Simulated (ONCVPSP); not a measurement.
# An odd input for ONCVPSP 4.0.1 (uranium (U))

Command:

```bash
oncvpspr.x < U.dat > U.out
```

Input:

```
# ATOM AND REFERENCE CONFIGURATION
# atsym  z   nc   nv     iexc    psfile
  U 92.00   13    5  -116133      upf
#
#   n    l    f
    1    0    2.00
    2    0    2.00
    2    1    6.00
    3    0    2.00
    3    1    6.00
    3    2   10.00
    4    0    2.00
    4    1    6.00
    4    2   10.00
    4    3   14.00
    5    0    2.00
    5    1    6.00
    5    2   10.00
    5    3    3.00
    6    0    2.00
    6    1    6.00
    6    2    1.00
    7    0    0.00
#
# PSEUDOPOTENTIAL AND OPTIMIZATION
# lmax
    3
#
#   l,   rc,      ep,       ncon, nbas, qcut
    0    2.40    0.00    4    8    6.20
    1    1.85    0.00    4    7    3.80
    2    2.90    0.00    3    8    3.30
    3    1.85    0.00    4    9   10.90
#
# LOCAL POTENTIAL
# lloc, lpopt,  rc(5),   dvloc0
    3    5    1.85    0.00
#
# VANDERBILT-KLEINMAN-BYLANDER PROJECTORs
# l, nproj, debl
    0    2    2.00
    1    2    2.90
    2    1    1.90
    3    0    3.70
#
# MODEL CORE CHARGE
# icmod, fcfact, rcfact
    2    0.40    0.95
#
# LOG DERIVATIVE ANALYSIS
# epsh1, epsh2, depsh
   -3.00    5.00    0.02
#
# OUTPUT GRID
# rlmax, drl
    6.00    0.01
#
# TEST CONFIGURATIONS
# ncnf
    4
# nvcnf
#   n    l    f
    5
    5    3    3.00
    6    0    2.00
    6    1    6.00
    6    2    1.00
    7    0    2.00
#
    5
    5    3    3.00
    6    0    2.00
    6    1    6.00
    6    2    1.00
    7    0    0.00
#
    5
    5    3    3.00
    6    0    2.00
    6    1    6.00
    6    2    0.00
    7    0    0.00
#
    5
    5    3    3.00
    6    0    2.00
    6    1    6.00
    6    2    0.00
    7    0    2.00
#
```

This is an input that runs to its end, with one change: occupation of the last valence shell set to 0.00. The unchanged file is no sound one. Note: ghosts flagged at negative energy: s at -174.6 eV, d5/2 at -5.0 eV; GHOST(+) flagged for d3/2 at 3.8 eV, p3/2 at 35.7 eV, p1/2 at 99.4 eV. A true bound ghost makes a file unfit for plane-wave use. The potential misses its own reference levels by up to 0.5 eV.

Problem. How does the run end?

Solution. The program refuses the input: "test_data: f <= 0.0, reference configuration line 18".

```
ONCVPSP  (Optimized Norm-Conservinng Vanderbilt PSeudopotential)
relativistic version 4.0.1

test_data: f <= 0.0, reference configuration line  18
ERROR: test_data found   1 ERROR; stopping
```
